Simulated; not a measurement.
A set of 12 reactions (redistribution), with CCSD(T)/CBS values in kJ/mol:

| reaction | ΔE |
| --- | --- |
| `C[SiH](O)[SiH2]O` + `[Cl][In]([Cl])[Br]` → `O[SiH2][SiH](O)Cl` + `[CH3][In]([Cl])[Br]` | 0.3 |
| `C[CH2][InH][F]` + `N#COBO` → `N#C[O][InH][F]` + `CCBO` | 44.1 |
| `O[SiH](O)S` + `CB(C)C=O` → `O=C[SiH](O)S` + `CB(C)O` | -21.8 |
| `[SiH3]N[SiH2]Br` + `B[SiH](O)[SiH3]` → `B[SiH2]Br` + `O[SiH]([SiH3])N[SiH3]` | -1.9 |
| `[OH][Al]([OH])[SiH3]` + `[SiH3]C1B[SiH2]1` → `[OH][Al]([OH])[CH]1B[SiH2]1` + `[SiH3][SiH3]` | -37.1 |
| `[AlH2][O][GaH2]` + `C[S][ZnH]` → `[ZnH][S][GaH2]` + `C[O][AlH2]` | 0.3 |
| `C=N[SiH](C)[SiH3]` + `[OH][GaH][Br]` → `C=N[SiH2]C` + `[SiH3][O][GaH][Br]` | -103.3 |
| `[BH2][AlH][SbH2]` + `[CH3][AlH][O]C[SiH3]` → `[SiH3]C[O][SbH2]` + `[BH2][AlH][AlH][CH3]` | 216.0 |
| `FB(Cl)Br` + `C[SiH](O)F` → `FB(F)Cl` + `C[SiH](O)Br` | -22.2 |
| `NC[SiH](N)O` + `N[SiH2]OBF` → `N[SiH2]O[SiH](N)O` + `NCBF` | 3.7 |
| `CO[SiH](F)[SiH3]` + `S[Si]Cl` → `CO[SiH]([SiH3])S` + `F[Si]Cl` | 8.6 |
| `[OH][AlH][SbH][Cl]` + `C[Se]B(C)F` → `C[Se][AlH][OH]` + `C[B](F)[SbH][Cl]` | 8.7 |

Computed with an electronic-structure code on PBE0-D4/def2-TZVP structures; ΔE is electronic, products minus reactants. CCSD(T)/CBS is the MP2 limit (def2-TZVPP, def2-QZVPP) plus CCSD(T) − MP2 in def2-TZVPP, frozen cores. This one scheme is used for every species. Functionals use def2-TZVPP. B3LYP here is the variant with VWN-RPA as its local correlation; programs differ in this. def2 core potentials past Kr. For Br, Ga, In, Sb, Se outer-core shells are correlated without core-valence functions, which leaves a few kJ/mol of doubt a bond. Scalar relativity is left out up to krypton. One conformer a species, not always the lowest.

(1) Give the mean, mean absolute and largest difference (level minus CCSD(T)/CBS, kJ/mol) for: B3LYP-D4, ωB97X-V, ωB97M-V, B2PLYP, PBE, PBE0, B3LYP, MP2/def2-TZVPP, SCS-MP2/def2-TZVPP, CCSD/def2-TZVPP, CCSD(T)/def2-TZVPP, HF/def2-QZVPP, MP2/def2-QZVPP, MP2/CBS(def2). (Best estimate.)

The largest T1 diagnostic in the set is 0.017, for `N#C[O][InH][F]` (customary mark 0.02).

CCSD(T)/CBS is a level of theory with its own doubt, and the functionals carry their triple-zeta basis error, so these figures describe this set and don't rank the functionals.

Answers

(1) The program gave:
```tsv
level	mean	mean absolute	largest
B3LYP-D4	0.4	1.5	3.1
ωB97X-V	-0.7	2.5	-5.1
ωB97M-V	-0.4	2.2	9.3
B2PLYP	1.3	2.4	5.6
PBE	1.0	7.2	28.2
PBE0	0.9	4.6	17.5
B3LYP	1.7	2.3	6.9
MP2/def2-TZVPP	1.2	4.0	15.9
SCS-MP2/def2-TZVPP	0.5	3.3	-13.5
CCSD/def2-TZVPP	0.3	1.8	-5.5
CCSD(T)/def2-TZVPP	0.0	1.0	-3.0
HF/def2-QZVPP	0.0	10.4	-34.5
MP2/def2-QZVPP	1.2	3.9	14.6
MP2/CBS(def2)	1.3	3.7	15.2
```

Wall times of runs on species here (3 to 14 atoms): PBE0-D4/def2-TZVPP single point (48 runs), 0.35 to 14 s each on 2 to 4 threads, plus one NVIDIA H100 GPU for 2 of the runs; wB97X-V/def2-TZVPP single point (48 runs), 0.9 to 25 s each on 2 to 4 threads, plus one NVIDIA H100 GPU for 2 of the runs; MP2/def2-QZVPP single point (44 runs), 3.5 to 96 s each on 2 to 4 threads, plus one NVIDIA H100 GPU for 2 of the runs; PBE0-D4/def2-TZVP vibrational analysis (38 runs), 4.3 s to 10 min each on 2 to 4 threads. They ran on various AMD EPYC, Arm Neoverse and Intel Xeon processors (where recorded). Some hosts and some GPUs were shared, so the times are rough. The program was a development build.
